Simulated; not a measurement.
All-electron atom: Sb II in [Kr] 4d10 5s2 5p2.

All-electron calculation, scalar-relativistic Kohn-Sham, SOGGA, spin-polarised, spherical densities, finite nucleus; open shells are filled with parallel spins first (spin-orbit coupling, left out, can overturn this in heavy ions); Fermi nuclear charge, rms radius 4.6802 fm. Program: a radial shooting solver on a logarithmic mesh with Libxc functionals.

Energy parts (hartree):
| part | energy |
|---|---|
| total | -6477.79233 |
| kinetic | 6774.45945 |
| electron-nucleus | -15655.06217 |
| Hartree | 2569.48215 |
| exchange-correlation | -166.67176 |

Orbitals (lengths in bohr, moments of r in powers of bohr; r(max) is where P^2 peaks; r(90%) holds 90 % of the orbital's charge):
orbital	occ.	eigenvalue (hartree)	<r^4>	r(90%)	r(max)
1s up	1	-1113.368	3.129e-06	0.0511	0.01836
1s down	1	-1113.366	3.129e-06	0.0511	0.01836
2s up	1	-169.6905	0.0005405	0.190	0.1037
2s down	1	-169.6898	0.0005405	0.190	0.1037
2p up	3	-152.4047	0.0003892	0.174	0.08306
2p down	3	-152.4033	0.0003892	0.174	0.08306
3s up	1	-33.50640	0.02383	0.486	0.3001
3s down	1	-33.50485	0.02383	0.486	0.3001
3p up	3	-27.87073	0.02514	0.494	0.2935
3p down	3	-27.86897	0.02513	0.494	0.2935
3d up	5	-19.26151	0.02254	0.481	0.2442
3d down	5	-19.25989	0.02253	0.481	0.2442
4s up	1	-5.76988	0.7439	1.14	0.7226
4s down	1	-5.76640	0.7423	1.14	0.7227
4p up	3	-4.04374	1.065	1.25	0.7623
4p down	3	-4.03988	1.059	1.25	0.7624
4d up	5	-1.53911	2.861	1.60	0.8473
4d down	5	-1.53061	2.744	1.58	0.8469
5s up	1	-0.77910	42.50	3.15	1.885
5s down	1	-0.72190	41.93	3.14	1.858
5p up	2	-0.46224	100.8	3.92	2.258
5p down	0	-0.40005	108.9	4.00	2.235
6s up	0	-0.17358	1733	7.95	5.054

The highest occupied level is 5p up at -12.578 eV. The density falls to 0.001 e/bohr^3 at r = 4.25 bohr. Summed over all electrons, <r^2> = 47.57 bohr^2, which gives a Langevin (diamagnetic) susceptibility term of -37.7 x 10^-6 cm^3/mol. The spin density at the nucleus is -2.383 e/bohr^3 (1s -0.200, 2s 0.061, 3s 0.020, 4s 0.085, 5s -2.348). Spin moment in Bohr magnetons: 2. The electron density at the nucleus is 2.148e+05 e/bohr^3 (large components only). For comparison, the ionisation energy in NIST's Atomic Spectra Database is 16.63 eV (measured). In exact Kohn-Sham theory the highest level is minus the ionisation energy, but local and semilocal functionals leave it too shallow, through self-interaction and a potential that decays too fast; potentials with the right tail come closer.

Timing: the run behind this took 0.25 s on one thread (processor not recorded).
